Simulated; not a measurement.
PBE exchange is replaced step by step with exact exchange (0 % is PBE, 25 % PBE0; no dispersion term), basis def2-TZVP. System: the cluster Li5H6 (the lowest doublet isomer of a short search). Total charge 0; doublet. Geometry: r2SCAN-D4/def2-TZVP, each spin state at its own.

The relaxed quartet has other bonds than the doublet, so its gap is one between isomers.

Geometry of the doublet:

```xyz
11

Li   -2.105   -0.048    0.094
Li   -0.377   -1.760    0.591
Li    0.237    0.697    0.486
Li    2.318   -1.185   -1.432
Li   -0.430   -0.549   -1.749
H    -0.924    0.976   -0.854
H     1.348    2.455    0.852
H    -1.570   -1.587   -0.743
H     0.998   -0.839   -0.254
H    -0.929   -0.278    1.497
H     1.433    2.118    1.513
```

In the doublet, H7 and H11 lie 0.75 Å apart (atoms count from 1), so H2 has formed as a molecule. In the quartet, H7 and H11 lie 0.75 Å apart, H6 and H8 lie 0.83 Å apart (atoms count from 1), so H2 has formed as a molecule. The structure comes from a short search, and lower isomers may exist.

HOMO and LUMO are taken over both spins.

```
exact exchange (%)  HOMO (eV)  LUMO (eV)  gap (eV)   ⟨S²⟩  quartet − doublet (kJ/mol)
                 0      -2.48      -1.47      1.01  0.750                       248.3
                 5      -2.59      -1.35      1.24  0.750                       251.0
                10      -2.70      -1.24      1.46  0.750                       253.7
                15      -2.81      -1.13      1.69  0.750                       256.4
                25      -3.04      -0.91      2.13  0.750                       261.8
                35      -3.27      -0.69      2.58  0.750                       267.2
```

Problem. Fit a straight line to the column «quartet − doublet (kJ/mol)» against the share of exact exchange and predict its value at 50 %.

Solution. With x = exact exchange (%) and y = quartet − doublet (kJ/mol): mean x = 15, mean y = 256.4; Σ(x − x̄)(y − ȳ) = 459, Σ(x − x̄)² = 850; slope b = 0.54, intercept a = ȳ − b·x̄ = 248.3. The residuals of the fitted rows reach 0.0. At x = 50 the line gives 248.3 + (0.54 × 50) = 275.3; the run gave 275.4, 0.1 more than the line.

Run times: 14 timed runs behind this (inputs of 11 atoms) needed 1.1 to 1.9 s of wall time each (median 1.1 s), on 4 threads of Arm Neoverse V2. Launch command: `dft run in.yaml --threads 4 --pin off --events-out ev --progress --plain --max-ram 3916MiB`. The hosts were shared, so the times are rough. The program was a development build.
